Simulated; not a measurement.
All-electron atom: At XXXVIII in [Kr] 4d10 4f2.

Calculated with a radial shooting solver on a logarithmic mesh with Libxc functionals: non-relativistic Kohn-Sham, PBE, spin-polarised, spherical densities, point nucleus; open shells are filled with parallel spins first (spin-orbit coupling, left out, can overturn this in heavy ions); relativity is left out, which matters for an element this heavy.

Energy parts (eV):
| part | energy |
|---|---|
| total | -557770.52 |
| kinetic | 557692.78 |
| electron-nucleus | -1250946.99 |
| Hartree | 144287.50 |
| exchange-correlation | -8803.81 |

Orbitals (lengths in bohr, moments of r in powers of bohr):
orbital  occ.  eigenvalue (eV)       <r^4>      <r>  <1/r>
1s up       1        -86627.70   4.513e-07  0.01780  84.45
1s down     1        -86627.71   4.513e-07  0.01780  84.45
2s up       1        -15957.00  0.00007169  0.07476  19.94
2s down     1        -15956.78  0.00007168  0.07476  19.94
2p up       3        -15440.41  0.00004468  0.06311  19.98
2p down     3        -15440.28  0.00004467  0.06311  19.99
3s up       1        -4973.192    0.002291   0.1861  7.847
3s down     1        -4969.139    0.002287   0.1861  7.852
3p up       3        -4729.328    0.002000   0.1769  7.803
3p down     3        -4725.684    0.001997   0.1768  7.807
3d up       5        -4275.760    0.001296   0.1539  7.727
3d down     5        -4273.203    0.001293   0.1538  7.731
4s up       1        -2113.499     0.03617   0.3793  3.760
4s down     1        -2109.804     0.03626   0.3796  3.755
4p up       3        -2003.498     0.03623   0.3767  3.700
4p down     3        -1999.749     0.03634   0.3770  3.696
4d up       5        -1803.592     0.03484   0.3671  3.586
4d down     5        -1799.597     0.03499   0.3675  3.580
4f up       2        -1546.752     0.02748   0.3398  3.402
4f down     0        -1541.883     0.02767   0.3402  3.398

The highest occupied level is 4f up at -1546.8 eV. The electron density at the nucleus is 4.42e+05 e/bohr^3. Virial ratio -V/T = 2.00014.

Run time: the run behind this took 0.22 s (wall time) on one thread (processor not recorded).
